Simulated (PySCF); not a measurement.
r²SCAN beside CCSD(T) along the sixth-period p block: bonds to F

r²SCAN and CCSD(T) in PySCF with def2-SVPD on every atom (core potentials on Tl, Pb, Bi, At), for the lowest determinant that a PBE0 search found; no spin–orbit coupling.

```tsv
molecule	state (unpaired electrons)	r²SCAN Re (Å)	r²SCAN ωe (cm⁻¹)	r²SCAN De (eV)	CCSD(T) Re (Å)	CCSD(T) ωe (cm⁻¹)	CCSD(T) De (eV)
TlF	singlet (closed shell)	2.132	463	5.26	2.135	461	5.13
PbF	doublet (π ↑)	2.093	510	4.68	2.099	507	4.48
BiF	triplet (π ↑↑)	2.069	541	3.90	2.077	536	3.61
AtF	singlet (closed shell)	2.053	570	2.84	?	?	?
```

Task: Estimate the CCSD(T) values of AtF by adding the mean shift from r²SCAN to CCSD(T) of the other rows, and compare with the calculation.

Result: The mean shifts are +0.6 pm, -3 cm⁻¹ and -0.21 eV, which give 2.059 Å, 567 cm⁻¹ and 2.63 eV. CCSD(T)/def2-SVPD gives Re = 2.060 Å, ωe = 563 cm⁻¹, De = 2.67 eV.

Task: What are the mean differences of r²SCAN from CCSD(T) over the whole series?

Result: Re -0.6 pm, ωe +4 cm⁻¹, De +0.20 eV.

In a basis of this size CCSD(T) is itself not converged; it tends to give bonds that are too long and too weak.

Correlated steps freeze 5 core orbitals. Correlated levels converge slowly with the basis: in double zeta they bind strong bonds too weakly, by up to about 1 eV, and carry superposition errors of some tenths. These are scalar-relativistic numbers at best; spin–orbit coupling would shift them, the dissociation energy most. Where the molecule has an RHF reference, its open-shell atoms are computed with UHF. States were picked by a PBE0 search and need not be the measured ground states.
